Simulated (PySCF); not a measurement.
**A survey of ²⁹Si NMR shifts**

Theoretical values (PySCF 2.14.0 with density-fitted response routines): NMR shieldings at PBE0/pcSseg-1/GIAO, GFN2-xTB structure. Relativity neglected, isolated molecule, equivalent nuclei averaged, single conformer.

Shieldings were converted by a linear fit to measured shifts: ²⁹Si (scatter 8.9 ppm rms, 25.8 ppm with the 6 outliers that the fit left out vs TMS, solution or neat liquid). Occasional misses reach two or three times the rms, and more in compound classes unlike the fitted ones.

Question: Give the ²⁹Si shifts of `C=C1CO[SiH2]C(=C)O1`, `C=CC1=C(SC)[SiH2]C=C1`, `C=CCC#C/C=C\S[SiH3]`, `C=CS[SiH2]N[SiH3]`, `C=CC/C=N\[SiH2]N(C)[SiH3]`, `C=CCC#C/C=C/S[SiH3]`, `C[SiH2]N([SiH3])CCCC#N`.

Answer: 
| compound | environment | δ (ppm) |
| --- | --- | --- |
| C=C1CO[SiH2]C(=C)O1 | silicon bonded to C, O, 2 H, in a 6-membered ring | -34.2 |
| C=CC1=C(SC)[SiH2]C=C1 | silicon bonded to 2 C, 2 H, in a 5-membered ring | -45.0 |
| C=CCC#C/C=C\S[SiH3] | silicon bonded to S, 3 H | -51.6 |
| [CH2:1]=[CH:2][S:3][SiH2:4][NH:5][SiH3:6] | Si4: silicon bonded to N, S, 2 H | -33.8 |
| [CH2:1]=[CH:2][S:3][SiH2:4][NH:5][SiH3:6] | Si6: silicon bonded to N, 3 H | -54.3 |
| [CH2:1]=[CH:2][CH2:3]/[CH:4]=[N:5]\[SiH2:6][N:7]([CH3:8])[SiH3:9] | Si6: silicon bonded to 2 N, 2 H | -45.1 |
| [CH2:1]=[CH:2][CH2:3]/[CH:4]=[N:5]\[SiH2:6][N:7]([CH3:8])[SiH3:9] | Si9: silicon bonded to N, 3 H | -48.1 |
| C=CCC#C/C=C/S[SiH3] | silicon bonded to S, 3 H | -51.7 |
| [CH3:1][SiH2:2][N:3]([SiH3:4])[CH2:5][CH2:6][CH2:7][C:8]#[N:9] | Si2: silicon bonded to C, N, 2 H | -25.1 |
| [CH3:1][SiH2:2][N:3]([SiH3:4])[CH2:5][CH2:6][CH2:7][C:8]#[N:9] | Si4: silicon bonded to N, 3 H | -47.6 |

Timing: 7 timed runs behind this (PBE0/pcSseg-1 NMR shielding; inputs of 15 to 23 atoms) took 23 s to 2.2 min of wall time each (median 80 s), on one thread of Arm Neoverse N1 or Arm Neoverse V1. The hosts were shared with other jobs.
